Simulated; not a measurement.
The numbers below are computed, except where a source is named.
Species: Br II. Configuration: [Ar] 3d8 4s2 4p4 4f2 (not the ground configuration). Level of theory: Dirac Kohn-Sham, PBEsol, spin-unpolarised, spherical densities, finite nucleus; open shells are shared between the two j in proportion to 2j + 1; Fermi nuclear charge, rms radius 4.1629 fm (a radial shooting solver on a logarithmic mesh with Libxc functionals).

Spin-orbit splittings of the eigenvalues, e(l+1/2) - e(l-1/2), with zeta = 2 splitting/(2l+1) and mean radii in bohr:

shell  occ.  splitting (eV)   zeta (eV)  <r> j=l-1/2  <r> j=l+1/2
2p        6           47.42       31.61       0.1628       0.1667
3p        6           7.201       4.801       0.5439       0.5535
3d        8           1.209      0.4836       0.5518       0.5551
4p        4          0.9086      0.6057        1.615        1.640
4f        2       0.0001809  0.00005168        6.372        6.372

Cost: the run behind this took 0.1 s (wall time) on one thread of Arm Neoverse V2. The host was shared with other jobs, which can slow a run.
